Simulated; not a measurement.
Reactions of C$_{3}$H$_{3}$F$_{3}$S (`C=CSC(F)(F)F`).

Gas-phase electronic energies from the program, PBE0-D4/def2-TZVP geometries. CBS: MP2 limit from def2 TZ/QZ plus the TZ coupled-cluster correction, frozen cores. This one scheme is used for every species. DFT in def2-TZVPP. For Ge, Se outer-core shells are correlated without core-valence functions, which leaves a few kJ/mol of doubt a bond. Scalar relativity is left out up to krypton. Each species was taken in one conformer, which may not be the lowest.

| reaction | B2PLYP (eV) | CCSD(T)/CBS(def2) (eV) |
| --- | --- | --- |
| `C=CSC(F)(F)F` + dichlorosilane → `C=C[SiH](Cl)Cl` + `FC(F)(F)S` | -0.48 | -0.50 |
| `C=CSC(F)(F)F` + `C[SeH]` → `C[Se]C(F)(F)F` + `C=CS` | -0.09 | -0.08 |
| `C=CSC(F)(F)F` + `[GeH3][SeH]` → `C=C[Se][GeH3]` + `FC(F)(F)S` | 0.02 | 0.02 |
| `C=CSC(F)(F)F` + H₂O → `OC(F)(F)F` + `C=CS` | -0.41 | -0.30 |

Largest T1 diagnostic: 0.013, for `C=CSC(F)(F)F`.

Wall-clock times of runs on species here: PBE0-D4/def2-TZVP vibrational analysis (10 runs), 0.8 s to 3.2 min each. They ran on 2 to 4 threads of various AMD EPYC, Arm Neoverse and Intel Xeon processors (where recorded). Some shared hosts; development build.
